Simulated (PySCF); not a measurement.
Ranking problems on computed properties.

Each SMILES stands for a single optimised conformer of the isolated species, non-relativistic unless stated; the electronic structure was computed with PySCF and density fitting.

Dipoles, sizes and rotational constants follow the conformer. The torsions of the flexible species, by atom-mapped SMILES:
- `[CH2:1]=[N:2][SiH2:3][F:4]`: C1–N2–Si3–F4 -134°
- `[CH3:1][O:2][C:3](=[O:4])[c:5]1[cH:6][cH:7][s:8][cH:9]1`: C1–O2–C3–O4 0°, O2–C3–C5–C6 0°
- `[SiH3:1][CH2:2][CH2:3][SiH2:4][c:5]1[cH:6][cH:7][cH:8][cH:9][n:10]1`: Si1–C2–C3–Si4 178°, C2–C3–Si4–C5 -173°, C3–Si4–C5–C6 -179°
- `[F:1][CH2:2]/[CH:3]=[CH:4]/[CH2:5][CH2:6][C:7]([F:8])([F:9])[F:10]`: F1–C2–C3–C4 1°, C3–C4–C5–C6 117°, C4–C5–C6–C7 180°, C5–C6–C7–F8 60°
- `[CH3:1][O:2]/[C:3]([CH3:4])=[C:5](\[O:6][CH3:7])[C:8](=[O:9])[F:10]`: C1–O2–C3–C4 -3°, C3–C5–O6–C7 99°, C3–C5–C8–O9 -1°

The conformers of `OC[C@@H]1C[C@H]2CC[C@@H]1C2`, `O[C@@H]1CCCC2(CC2)C1`, `CCC1CCC(=O)CC1` and `C=C1CCC[C@@H](CO)C1` aren't listed.

(1) Rank by smallest rotational constant, lowest first (GFN2-xTB).
A. `FC/C=C/CCC(F)(F)F`
B. `COC(=O)C1=CSC=C1`
C. `F[SiH2]N=C`
D. `n1c(c2c(s1)cccc2)Cl`
E. `[SiH3]CC[SiH2]C1=CC=CC=N1`

(2) Rank by HOMO energy, lowest first (PBE0/pcSseg-1 at GFN2-xTB geometries).
A. `C1CCC2(C[C@@H]1O)CC2`
B. `OC[C@@H]1C[C@H]2CC[C@@H]1C2`
C. `CCC1CCC(=O)CC1`
D. `FC/C=C/CCC(F)(F)F`

(3) Rank by HOMO–LUMO gap, lowest first (PBE0/pcSseg-1 at GFN2-xTB geometries).
A. `C=C1CCC[C@@H](CO)C1`
B. `c12c(c(ns1)Cl)cccc2`
C. `C=N[SiH2]F`
D. `OC[C@@H]1C[C@H]2CC[C@@H]1C2`
E. `FC/C=C/CCC(F)(F)F`
F. `CCC1CCC(=O)CC1`
G. `C1=C(C([SiH3])([SiH2]1)[SiH3])C#CC`
H. `O[C@@H]1CCCC2(CC2)C1`

(4) Rank by dipole moment, highest first (PBE0/pcSseg-1 at GFN2-xTB geometries).
A. `CC#CC1=C[SiH2]C1([SiH3])[SiH3]`
B. `CO/C(C)=C(\OC)C(=O)F`
C. `FC(F)(F)CC/C=C/CF`
D. `C=N[SiH2]F`
E. `Clc1nsc2ccccc12`

(5) By how much do the two ends of that ranking differ?

Answers

(1) E (0.323 GHz), A (0.406 GHz), D (0.589 GHz), B (0.673 GHz), C (3.160 GHz).

(2) D (-7.65 eV), B (-7.49 eV), A (-7.26 eV), C (-6.93 eV).

(3) B (5.27 eV), G (5.56 eV), C (6.07 eV), F (6.56 eV), A (7.57 eV), E (7.78 eV), D (8.55 eV), H (8.66 eV).

(4) B (5.60 D), E (3.53 D), D (3.10 D), C (2.34 D), A (1.39 D).

(5) By 4.21 D, between `CO/C(C)=C(\OC)C(=O)F` and `CC#CC1=C[SiH2]C1([SiH3])[SiH3]`.

Time and hardware: 11 timed runs behind this (PBE0/pcSseg-1 NMR shielding; inputs of 8 to 23 atoms) needed 5.6 s to 1.7 min of wall time each (median 54 s), on one thread of various Arm Neoverse and Intel Xeon processors (where recorded). Some hosts were shared, so the times are rough.
